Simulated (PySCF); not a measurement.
# A survey of $^{31}$P NMR shifts

[PySCF 2.14: NMR shieldings at PBE0/pcSseg-1/GIAO; coordinates at the GFN2-xTB level; no relativistic terms; equivalent nuclei averaged; isolated molecule; single conformer]

Shieldings were converted by a linear fit to measured shifts: $^{31}$P: δ = 270.09 − 0.828σ (rms 18.1 ppm, 64 shifts vs H3PO4, solution or neat liquid). A few per cent of atoms miss by over 2 rms, more outside the fitted compound classes.

Problem. Give the $^{31}$P shifts of `Cc1cpcpc1[SiH3]`, `C=Cc1ccc(C)cp1`, `c1cpcc(C2CC2)c1`.

Solution. 
| compound | environment | δ (ppm) |
| --- | --- | --- |
| [CH3:1][c:2]1[cH:3][p:4][cH:5][p:6][c:7]1[SiH3:8] | P6: phosphorus bonded to 2 C, in a 6-membered ring | 256.1 |
| [CH3:1][c:2]1[cH:3][p:4][cH:5][p:6][c:7]1[SiH3:8] | P4: phosphorus bonded to 2 C, in a 6-membered ring | 237.6 |
| C=Cc1ccc(C)cp1 | phosphorus bonded to 2 C, in a 6-membered ring | 208.4 |
| c1cpcc(C2CC2)c1 | phosphorus bonded to 2 C, in a 6-membered ring | 197.6 |

Problem. Order these by $^{31}$P shift, lowest first.
A. C=Pc1ccccc1C
B. CN(C)C[P@@H](=S)C(F)=C(F)F
C. CN=P(C)(C)C(C)C
D. C=C[Si@@H](O[SiH3])[Si@H](C)P
E. C=Cc1ccpcc1C

Solution. D (-238.4 ppm, phosphorus bonded to Si, 2 H), C (-9.5 ppm, phosphorus bonded to 3 C, N), B (8.2 ppm, phosphorus bonded to 2 C, S, H), E (197.3 ppm, phosphorus bonded to 2 C, in a 6-membered ring), A (276.1 ppm, phosphorus bonded to 2 C).

Run times: 8 timed runs behind this (PBE0/pcSseg-1 NMR shielding; inputs of 16 to 24 atoms) took 44 to 97 s of wall time each (median 66 s), on one thread of various Arm Neoverse and Intel Xeon processors (where recorded). Some hosts were shared with other jobs, which can slow a run.
